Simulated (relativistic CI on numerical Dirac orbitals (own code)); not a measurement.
Level scheme of Cm88+

Method of calculation: Dirac-Coulomb-Breit CI, separate exchange-only KLI orbitals for each configuration, a model potential for QED, unscaled Slater integrals (own radial code, finite nucleus).

Configurations in the expansion (outside the closed core 1s2): 2s2 2p4, 2s 2p5, 2p6, 2s2 2p3 3s, 2s2 2p3 3p, 2p5 3s, 2s2 2p3 3d, 2p5 3p, 2p5 3d, 2s 2p4 3s, 2s 2p4 3p, 2s 2p4 3d, 2s2 2p3 4s, 2s2 2p3 4p, 2s2 2p3 4d, 2s2 2p3 4f. Levels of other configurations are missing.

The lowest level is 2s2 2p4 3P_2, with 67 % of that term; Hund's rules for 2s2 2p4 give 3P with J = 2, in agreement.

```
No.  Configuration  Term  J   E (eV)    %  Next component (%)    jj configuration (%)
  1        2s2 2p4    3P  2      0.0   67               33 1D           2p3/2^2 (100)
  2        2s2 2p4    1S  0     91.8   66               34 3P           2p3/2^2 (100)
  3        2s2 2p4    3P  1   4883.8  100                         2p1/2 2p3/2^3 (100)
  4        2s2 2p4    1D  2   4899.9   67               33 3P     2p1/2 2p3/2^3 (100)
  5         2s 2p5   3P°  2   5512.8  100                            2s 2p3/2^3 (100)
  6         2s 2p5   1P°  1   5638.9   65              35 3P°        2s 2p3/2^3 (100)
  7        2s2 2p4    3P  0   9844.8   66               34 1S           2p3/2^4 (100)
  8         2s 2p5   3P°  0  10422.3  100                      2s 2p1/2 2p3/2^4 (100)
  9         2s 2p5   3P°  1  10466.1   65              35 1P°  2s 2p1/2 2p3/2^4 (100)
 10            2p6    1S  0  11206.3  100                                closed (100)
 11    2p3(2P°) 3s   3P°  2  14386.9   50              23 5S°          2p3/2 3s (100)
 12    2p3(2P°) 3s   1P°  1  14400.1   33              28 3D°          2p3/2 3s (100)
 13    2p3(2P°) 3p    3D  2  14576.8   26               22 1D       2p3/2 3p1/2 (100)
 14    2p3(2P°) 3p    3P  1  14577.2   33               19 5P       2p3/2 3p1/2 (100)
 15    2p3(2P°) 3p    3D  3  15985.5   51               23 5P       2p3/2 3p3/2 (100)
 16    2p3(4S°) 3p    3P  1  15987.1   34               29 1P       2p3/2 3p3/2 (100)
 17    2p3(2P°) 3p    3P  2  16029.5   46               22 1D       2p3/2 3p3/2 (100)
 18    2p3(2D°) 3p    3P  0  16069.1   68               32 1S       2p3/2 3p3/2 (100)
 19    2p3(2P°) 3d   3D°  2  16150.1   33              29 3F°       2p3/2 3d3/2 (100)
 20    2p3(2P°) 3d   3F°  3  16159.8   27              23 1F°       2p3/2 3d3/2 (100)
 21    2p3(2P°) 3d   3D°  1  16166.6   37              27 3P°       2p3/2 3d3/2 (100)
 22    2p3(2P°) 3d   3P°  0  16176.7   66              23 5D°       2p3/2 3d3/2 (100)
 23    2p3(2P°) 3d   3F°  4  16464.5   52              23 5D°       2p3/2 3d5/2 (100)
 24    2p3(4S°) 3d   3D°  2  16481.3   34              29 3P°       2p3/2 3d5/2 (100)
 25    2p3(2P°) 3d   3D°  3  16500.9   49              21 1F°       2p3/2 3d5/2 (100)
 26    2p3(2P°) 3d   1P°  1  16521.6   31              30 3D°       2p3/2 3d5/2 (100)
 27    2p3(4S°) 3s   5S°  2  19257.8   54              36 3D°  2p1/2 2p3/2^2 3s (100)
 28    2p3(4S°) 3s   3S°  1  19275.3   56              44 3D°  2p1/2 2p3/2^2 3s (100)
 29    2p3(2D°) 3s   3D°  3  19279.0  100                      2p1/2 2p3/2^2 3s (100)
 30    2p3(2D°) 3s   1D°  2  19293.4   68              31 3D°  2p1/2 2p3/2^2 3s (100)
```

Energies count from the lowest computed level; ° marks odd parity. Percentages are summed over parent terms; the parents shown are those of the largest component, closed shells are left out there. Filled j subshells are mostly left out of the jj labels.

The mean weight of the leading LS term, summed over parents, in these 30 levels is 58 %, and that of the leading jj configuration (from the same eigenvectors) 100 %, so jj coupling describes them better and the LS labels are nominal.

At this charge energies of transitions that change n are usually good to better than 1 %, and those within a shell (Δn = 0) to a few per cent.

LS names give the leading component of a level, which can be under half, so a name can repeat, a term be missing and a line seem to break the LS rules.

Cost: the run behind this needed 1.7 s of wall time on one thread (processor not recorded).
